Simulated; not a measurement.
PBE against CCSD(T) for hydrogen telluride. Each level is taken at its own relaxed geometries (where no basis is named, def2-TZVP with def2 ECPs; correlated levels with the program's default frozen cores; DFT functionals carry a dispersion term only where D3 is named).

The structure compared is the lowest at CCSD(T) among those that both levels reach and that pass the checks made (modes over 15 cm⁻¹, clear bonding, no singlet with degenerate open orbitals and, where defined, T1 under 0.022 for singlets or 0.03 for open shells and <S²> within 0.1 of the pure value). Its geometry at PBE:

```xyz
3

Te     0.0004     0.7895     0.0104
H     -1.1790    -0.3942    -0.0040
H      1.1785    -0.3954    -0.0063
```
Charge 0, spin multiplicity 1.

```tsv
quantity	HF/STO-3G	PBE	r2SCAN	B3LYP (VWN5)	PBE0	CAM-B3LYP	MP2	CCSD(T)
mean Te–H bond of the singlet (Å)	1.624	1.671	1.657	1.662	1.656	1.651	1.639	?
highest mode of the singlet (cm⁻¹)	2589	2088	2156	2131	2172	2190	2261	?
harmonic zero-point energy of the singlet (kcal/mol)	9.01	7.18	7.42	7.36	7.47	7.55	7.76	?
```

Question: Estimate the withheld CCSD(T) values from the levels shown.

Answer: 
- mean Te–H bond of the singlet (Å), CCSD(T): 1.651
- highest mode of the singlet (cm⁻¹), CCSD(T): 2176
- harmonic zero-point energy of the singlet (kcal/mol), CCSD(T): 7.50

PBE − CCSD(T): mean Te–H bond of the singlet (Å) +0.020; highest mode of the singlet (cm⁻¹) -88; harmonic zero-point energy of the singlet (kcal/mol) -0.32.

Singlets are restricted at MP2, CCSD(T). Singlets are unrestricted at HF/STO-3G, PBE, r2SCAN, B3LYP (VWN5), PBE0, CAM-B3LYP. CCSD(T) started from a stationary point reached with r2SCANh/def2-TZVP with def2 ECPs; MP2 started from a stationary point reached with r2SCANh/def2-TZVP with def2 ECPs. Only some starts were tried; other isomers or loose complexes may lie lower. Multiplicity 3 is left out (a mode under 15 cm⁻¹ at CCSD(T)). Multiplicity 5 is left out (unconverged or unlike at the two levels, or too high above the lowest end found). Modes are matched by rank, not by symmetry. 

CCSD(T) is a level with limits of its own, so these are differences from it and not errors. Differences are taken before rounding.
Spin–orbit coupling is left out, which matters for heavy atoms.
HF/STO-3G: All electrons are treated without relativity.
CCSD(T): Frozen orbitals beyond the core potentials: 4.
Bonds are judged by distance (1.2 times the sum of covalent radii, 1.32 for bridging hydrogen, 1.5 where pieces are held stiffly; atoms across a flat four-ring of two O, N, S or halogen bridges, and doubly bridged s-block atoms, are not joined).
